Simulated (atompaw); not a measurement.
**Which change was made? (Cm, PAW (atompaw))**

```
Element                 : Cm
Generator               : atompaw 4.2.0.5
Type                    : PAW
Functional              : PBE
Relativity              : scalar-relativistic
Frozen core             : [Xe] 4f14 5d10
Valence charge          : 18
Reference configuration : 5f6.5 6s2 6p6 6d1.5 7s2 7p0
Partial waves           : 6s (bound): rc 1.70 bohr; 7s (bound): rc 2.85 bohr; 6p (bound): rc 1.85 bohr; 7p (bound, empty): rc 2.75 bohr; 6d (bound): rc 2.85 bohr; 6d channel at 1 Ry: rc 2.85 bohr; 5f (bound): rc 1.60 bohr; 5f channel at 3.8 Ry: rc 1.60 bohr
Local potential         : bessel scheme, radius 2.05 bohr
Core correction         : smooth core density matched at 1.80 bohr
Augmentation charge     : sinc compensation charge, radius 2.65 bohr; PAW radius 2.85 bohr; waves and projectors: modrrkj vanderbiltortho
```

Cutoffs, loose and tight: the cutoffs (Ry, on a coarse ladder) from which the occupation-weighted sum of valence levels, in a spherical-Bessel basis at the reference potential, stays within 10 and 1 mRy of its value at 400 Ry. They see the waves, projectors and local potential, not the compensation charge or the core.

The base gives: outcome: generated; cutoff, loose: 70 Ry; cutoff, tight: 110 Ry; bound ghosts: none.

Task: After one change the result is: outcome: generated; cutoff, loose: 50 Ry; cutoff, tight: 80 Ry; bound ghosts: none. Which change was it?
A. all radii scaled by about 1.15 (s 1.94, p 2.12, d 3.26, f 1.84 bohr); local potential bessel scheme, radius 2.36 bohr; augmentation sinc compensation charge, radius 3.04 bohr; PAW radius 3.26 bohr; waves and projectors: modrrkj vanderbiltortho; core correction smooth core density matched at 2.06 bohr
B. augmentation sinc compensation charge, radius 2.65 bohr; PAW radius 2.85 bohr; waves and projectors: custom rrkj vanderbiltortho
C. wave 5f (bound): rc 1.60 bohr becomes 5f (bound): rc 2.00 bohr

Result: A. The others give: augmentation sinc compensation charge, radius 2.65 bohr; PAW radius 2.85 bohr; waves and projectors: custom rrkj vanderbiltortho → outcome: failed: atompaw: The overlap operator has at least one negative eigenvalue! | wave 5f (bound): rc 1.60 bohr becomes 5f (bound): rc 2.00 bohr → outcome: generated; cutoff, loose: 40 Ry; cutoff, tight: 70 Ry; bound ghosts: none.

Run times: 4 timed runs behind this (1 unconverged or failed) lasted 16 s of wall time each, on one thread (processor not recorded).
